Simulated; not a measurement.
The numbers below are computed, except where a source is named.
Q: Db, configuration [Rn] 5f14 6d3 7s2. Code: a radial shooting solver on a logarithmic mesh with Libxc functionals. Model: scalar-relativistic Kohn-Sham, PBE, spin-polarised, spherical densities, finite nucleus; open shells are filled with parallel spins first (spin-orbit coupling, left out, can overturn this in heavy ions); Fermi nuclear charge, rms radius 5.96 fm (estimated from 0.836 A^(1/3) + 0.57 fm). Some entries of the table are withheld. Estimate them.

orbital  occ.  eigenvalue (eV)  <r^2> (bohr^2)  r(max) (bohr)
1s down     1        -161628.4       0.0001756       0.006214
1s up       1        -161628.4       0.0001756       0.006214
2s up       1        -31898.91        0.002575        0.03880
2s down     1        -31898.86        0.002575        0.03880
2p up       3        -25002.58        0.002515        0.03476
2p down     3        -25002.54        0.002515        0.03476
3s up       1        -8384.151         0.01660         0.1112
3s down     1        -8384.142         0.01660         0.1112
3p up       3        -6523.790         0.01901         0.1176
3p down     3        -6523.781         0.01901         0.1176
3d up       5        -5233.220         0.01607        0.09689
3d down     5        -5233.194         0.01607        0.09689
4s up       1        -2298.670         0.07467         0.2463
4s down     1        -2298.637         0.07467         0.2463
4p up       3        -1694.691         0.09123         0.2703
4p down     3        -1694.661         0.09123         0.2703
4d up       5        -1202.782         0.09841         0.2727
4d down     5        -1202.745         0.09841         0.2727
4f up       7        -721.7768         0.09104         0.2316
4f down     7        -721.7443         0.09104         0.2316
5s up       1        -550.5065          0.2971         0.4962
5s down     1        -550.4254          0.2971         0.4962
5p up       3        -353.8130          0.3899         0.5604
5p down     3        -353.7488          0.3899         0.5605
5d up       5        -181.0195          0.5164         0.6209
5d down     5        -180.9599          0.5161         0.6209
6s up       1         -83.7653           1.382          1.022
6s down     1         -83.2665           1.371          1.021
6p up       3         -37.1706           2.270            (1)
6p down     3         -36.1067           2.235            (2)
5f up       7         -23.3688          0.9750         0.7219
5f down     7         -23.1051          0.9588         0.7214
7s up       1          -6.8656           10.78          2.623
7s down     1          -5.4787           11.74          2.666
6d up       3              (3)           7.677            (4)
6d down     0              (5)           8.915            (6)

A: 
(1) 6p up r(max) (bohr): 1.252
(2) 6p down r(max) (bohr): 1.246
(3) 6d up eigenvalue (eV): -3.4578
(4) 6d up r(max) (bohr): 1.840
(5) 6d down eigenvalue (eV): -1.9571
(6) 6d down r(max) (bohr): 1.828

Timing: the calculation behind this needed 0.51 s of wall time on one thread (processor not recorded).
